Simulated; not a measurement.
C₁₂H₂₂N₂O₄V⁻, that is V(en)(acac)2 with one electron more, relaxed as a quintet with UKS PBE-D4/def2-SVP, starting from the PBE-D4/def2-SVP geometry of the neutral quartet. Force threshold 0.03 eV/Å.

The highest occupied level of the relaxed charge -1 quintet lies above zero (up to 2.37 eV). By energy differences it is unbound by 0.41 eV (each at its own geometry, against the charge 0 quartet, at PBE0-D4/def2-TZVP) and held by the finite basis.

Start:

Cartesian coordinates in Å:
```
V -0.082 0.023 0.060
N -2.246 0.393 -0.160
C -2.850 0.313 1.182
C -1.945 1.025 2.189
N -0.609 0.402 2.170
H -2.390 1.315 -0.595
H -2.634 -0.317 -0.794
H -3.879 0.737 1.232
H -2.918 -0.763 1.444
H -1.814 2.083 1.882
H -2.422 1.022 3.195
H -0.589 -0.487 2.689
H 0.104 1.019 2.578
O 0.067 -0.214 -1.903
C 0.163 0.734 -2.775
C 0.234 0.279 -4.216
C 0.206 2.119 -2.474
C 0.210 2.686 -1.176
C 0.320 4.186 -1.008
O 0.147 2.004 -0.079
H 0.193 1.119 -4.936
H 1.177 -0.286 -4.384
H -0.595 -0.429 -4.428
H 0.280 2.813 -3.323
H 0.250 4.732 -1.969
H 1.292 4.439 -0.530
H -0.472 4.554 -0.321
O -0.597 -1.878 0.398
C 0.161 -2.790 0.915
C -0.489 -4.140 1.121
C 1.522 -2.601 1.258
C 2.269 -1.411 1.068
C 3.739 -1.386 1.426
O 1.799 -0.305 0.597
H 0.158 -4.849 1.673
H -1.450 -4.023 1.667
H -0.742 -4.590 0.135
H 2.057 -3.466 1.676
H 4.077 -2.311 1.930
H 3.952 -0.513 2.079
H 4.345 -1.241 0.506
```

```
step  energy (eV)  largest force component (eV/Å)  SCF passes
   1  -49609.0393                           1.023          47
   2  -49609.1573                           0.430          32
   3  -49609.1916                           0.124          30
   4  -49609.1991                           0.082          30
   5  -49609.2103                           0.164          28
   6  -49609.2172                           0.284          29
   7  -49609.2254                           0.191          29
   8  -49609.2345                           0.070          29
   9  -49609.2370                           0.061          31
  10  -49609.2381                           0.036          28
  11  -49609.2386                           0.016          21
```

Force components are those of the run's own axes.

End:

| atom | x (Å) | y (Å) | z (Å) |
| --- | --- | --- | --- |
| V1 | 0.231 | -0.064 | -0.161 |
| N2 | -1.921 | 0.413 | -0.386 |
| C3 | -2.542 | 0.275 | 0.932 |
| C4 | -1.624 | 0.885 | 1.997 |
| N5 | -0.325 | 0.212 | 1.966 |
| H6 | -1.966 | 1.364 | -0.785 |
| H7 | -2.293 | -0.255 | -1.070 |
| H8 | -3.559 | 0.734 | 1.008 |
| H9 | -2.640 | -0.815 | 1.124 |
| H10 | -1.436 | 1.950 | 1.742 |
| H11 | -2.132 | 0.851 | 2.992 |
| H12 | -0.318 | -0.729 | 2.390 |
| H13 | 0.422 | 0.774 | 2.387 |
| O14 | 0.315 | -0.146 | -2.127 |
| C15 | 0.046 | 0.870 | -2.918 |
| C16 | -0.142 | 0.510 | -4.375 |
| C17 | -0.073 | 2.222 | -2.493 |
| C18 | 0.138 | 2.725 | -1.185 |
| C19 | 0.085 | 4.217 | -0.932 |
| O20 | 0.393 | 1.993 | -0.126 |
| H21 | -0.377 | 1.392 | -5.006 |
| H22 | 0.774 | 0.021 | -4.783 |
| H23 | -0.959 | -0.241 | -4.502 |
| H24 | -0.290 | 2.967 | -3.278 |
| H25 | -0.187 | 4.800 | -1.836 |
| H26 | 1.070 | 4.589 | -0.562 |
| H27 | -0.645 | 4.460 | -0.121 |
| O28 | -0.485 | -1.967 | 0.192 |
| C29 | 0.136 | -2.802 | 0.992 |
| C30 | -0.632 | -4.066 | 1.314 |
| C31 | 1.427 | -2.600 | 1.541 |
| C32 | 2.317 | -1.526 | 1.258 |
| C33 | 3.696 | -1.498 | 1.878 |
| O34 | 2.042 | -0.508 | 0.474 |
| H35 | -0.104 | -4.721 | 2.037 |
| H36 | -1.643 | -3.826 | 1.727 |
| H37 | -0.826 | -4.656 | 0.387 |
| H38 | 1.807 | -3.390 | 2.211 |
| H39 | 3.885 | -2.368 | 2.540 |
| H40 | 3.852 | -0.565 | 2.472 |
| H41 | 4.484 | -1.481 | 1.089 |

By distances, no bond broke or formed. The bond that changes most is V1–O28, from 2.00 to 2.06 Å (atoms count from 1).

No frequencies were taken in this run, so the end may be a saddle point.

It took 89 s on 2 threads of AMD EPYC 7R13 on a shared host and a share (18 GiB) of an NVIDIA H100 80GB HBM3.
